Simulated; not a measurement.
Calculated with an electronic-structure code (gas phase, PBE0-D4/def2-TZVP geometries, no zero-point term in ΔE). CBS: MP2 limit from def2 TZ/QZ plus the TZ coupled-cluster correction, frozen cores. One conformer a species, not always the lowest.

Reaction (isomerisation): `O[Si]1(F)C[SiH2]1` → `O=C[SiH2][SiH2]F`

```json
{"species": "`O[Si]1(F)C[SiH2]1`", "MP2/CBS(def2) energy (Eh)": "-794.19141"}
{"species": "`O=C[SiH2][SiH2]F`", "MP2/CBS(def2) energy (Eh)": "-794.12825"}
```

(1) Work out ΔE.

Largest T1 diagnostic among the species: 0.015.

Results:

(1) ΔE = (-794.12825) − (-794.19141) = 0.06316 Eh = +1.72 eV. CCSD(T)/CBS gives +1.53 eV.

From PBE to PBE0 (25 % exact exchange), in def2-TZVPP and without D4, ΔE moves by +0.12 eV. In def2-TZVPP, CCSD(T) changes the Hartree–Fock value by +0.32 eV (the triples alone add +0.01 eV) and MP2 changes it by +0.51 eV.

Wall times of runs on species here (10 atoms): PBE0-D4/def2-TZVPP single point (2 runs), 2.8 to 3.4 s each; CCSD(T)/def2-TZVPP single point (2 runs), 2.3 to 2.7 min each. They ran on 4 threads of Arm Neoverse V1. The hosts were shared with other jobs. The program was a development build.
